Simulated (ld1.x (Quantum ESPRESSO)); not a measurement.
**Pseudopotential generation for neptunium (Np): ultrasoft, PBE, scalar-relativistic.**

| Property | Result |
| --- | --- |
| Element | neptunium (Np) |
| Generator | ld1.x (Quantum ESPRESSO) 7.5 |
| Type | ultrasoft |
| Functional | PBE |
| Relativity | scalar-relativistic |
| Frozen core | [Xe] 4f14 5d10 |
| Valence charge | 15 |
| Reference configuration | 5f4 6s2 6p6 6d1 7s2 7p0 |
| Partial waves | 6s (bound): rcut 2.20, rcutus 2.70 bohr; 7s (bound): rcut 2.20, rcutus 2.70 bohr; 6p (bound): rcut 2.30, rcutus 3.15 bohr; 7p (bound, empty): rcut 2.30, rcutus 3.15 bohr; 6d (bound): rcut 2.45, rcutus 3.05 bohr; 6d channel at 0.4 Ry: rcut 2.45, rcutus 3.05 bohr; 5f (bound): rcut 1.10, rcutus 1.20 bohr; 5f channel at 0.1 Ry: rcut 1.10, rcutus 1.20 bohr |
| Local potential | all-electron potential smoothed inside 2.00 bohr (lloc = -2) |
| Core correction | none |
| Augmentation charge | PSQ, radius 0.80 bohr |

All-electron outer shells of the reference configuration (PBE, scalar-relativistic, ld1.x):

```csv
shell,level (eV),outermost node (bohr),outermost maximum (bohr)
5p,-217.36,0.40,0.69
5d,-104.66,0.42,0.78
6s,-49.96,0.76,1.32
6p,-23.99,0.87,1.58
7s,-4.30,1.71,3.42
5f,-4.27,0.43,1.02
6d,-2.26,1.05,2.35
7p,-1.14,2.17,4.92
```

Does the generator finish with these settings?

Yes, a potential is produced and its reference levels are reproduced.

Is the overlap operator S = 1 + Σ q|β⟩⟨β| positive definite (Bessel basis up to 400 Ry)?

No: its lowest eigenvalue is -0.051, in the p channel, so the generalised eigenproblem breaks down once the basis is large enough.

Its largest configuration-test error is -3.3 meV (5f4 6s2 6p6 6d1 7s1 7p0). Test run stopped at test 2 of 7 (negative rho).

The ghost test of this file was not conclusive. Its overlap operator is not positive definite in a basis up to 400 Ry (lowest eigenvalue p -0.05), so the file is unfit for use: the generalised eigenproblem breaks down once the basis is large enough, and its test numbers describe a broken file.

The run behind this took 2.3 s on one thread (processor not recorded).
